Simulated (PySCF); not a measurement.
**CH5O2Si2: g tensor and hyperfine couplings**

CH5O2Si2 (doublet state).
Z-matrix (Å and degrees, GFN2-xTB geometry), rows numbered from 1:
```
O 
C   1  1.2080
Si  2  1.9087  1  123.97
O   3  1.6199  2  103.46  1   176.92
Si  4  1.6239  3  160.45  2  -166.79
H   2  1.1139  1  118.92  3  -179.67
H   3  1.4622  2  111.32  1    59.12
H   3  1.4607  2  111.72  1   -67.08
H   5  1.4525  4  106.16  3   118.68
H   5  1.4535  4  109.62  3   -10.32
```

The hyperfine couplings belong to this conformer and change with its torsions.

As a line formula: `[SiH2](C=O)O[SiH2]` [radical].

The calculation used UKS B3LYP, pcH-1 on C H O Si, non-relativistic, mean-field spin-orbit, GIAO in PySCF 2.14.0. Geometry: GFN2-xTB, one conformer, isolated molecule. Couplings are sensitive to structure, and on GFN2-xTB geometries they can be far from those on DFT ones, by a factor of two or more for some ions and for spin on atoms past the first row. The SCF solution wasn't tested for stability.

- g1, g2, g3: 2.00120, 2.00213, 2.00427
- g_iso: 2.00254
- Form of g: rhombic: the two nearest values differ by 30 % of g3 − g1
- ⟨S²⟩: 0.7511 (exact 0.7500)
- α and β electrons: 28, 27
- Total energy: -770.57541 Eh

Hyperfine couplings atom by atom, in MHz; T1 to T3 are the principal values of the dipolar part; ρ(0) is the spin density at the nucleus:

| atom | isotope | a_iso | of which spin–orbit | T1 | T2 | T3 | Mulliken spin population | ρ(0) (bohr⁻³) |
| --- | --- | --- | --- | --- | --- | --- | --- | --- |
| O1 | 17O | 0.0 | 0.0 | -0.3 | 0.0 | 0.3 | 0.00 | 0.0000 |
| C2 | 13C | -0.8 | 0.0 | -0.2 | -0.2 | 0.4 | 0.00 | -0.0007 |
| Si3 | 29Si | -6.4 | 0.0 | -2.8 | 1.3 | 1.6 | 0.00 | 0.0073 |
| O4 | 17O | -34.7 | -0.1 | -25.4 | 12.1 | 13.2 | 0.04 | 0.0571 |
| Si5 | 29Si | -563.2 | 1.1 | -160.5 | 80.1 | 80.4 | 0.89 | 0.6350 |
| H6 | 1H | 0.0 | 0.0 | -1.0 | -0.9 | 2.0 | 0.00 | 0.0000 |
| H7 | 1H | 8.3 | 0.0 | -1.3 | -0.9 | 2.3 | 0.01 | 0.0019 |
| H8 | 1H | 0.8 | 0.0 | -1.3 | -1.1 | 2.5 | 0.00 | 0.0002 |
| H9 | 1H | 87.1 | 0.0 | -9.1 | 0.9 | 8.2 | 0.03 | 0.0195 |
| H10 | 1H | 85.0 | 0.0 | -9.2 | 0.8 | 8.3 | 0.03 | 0.0190 |

The largest Mulliken spin population is on Si5 (+0.89). The angles at Si5 add up to 334.2°, so it is pyramidal.

Axes: g3 points within 10° of the O4–Si5 bond.

Under fast tumbling the dipolar parts average out, and these isotropic splittings remain: 2 × 1H (H9/H10, I = 1/2, 3 lines) with 3.07 mT and 2 × 1H (H7/H8, I = 1/2, 3 lines) with 0.16 mT.

Means are taken over nuclei equivalent by connectivity, which assumes that they swap fast. The 1H value of +4.5 MHz is a mean of couplings from 0.8 to 8.3 MHz in this one geometry, not an average over conformers.

The 29Si coupling of Si5 (-563.2 MHz) shows only in satellite lines or after enrichment, since that isotope makes up about 4.7 % of natural silicon.

The 17O coupling of O4 (-34.7 MHz) shows only in satellite lines or after enrichment, since that isotope makes up about 0.038 % of natural oxygen.

Hardware: Arm Neoverse V2, one thread, on a shared host. Cost: 28 s of wall time (grids of density and orbitals included), 0.72 GiB resident at most.
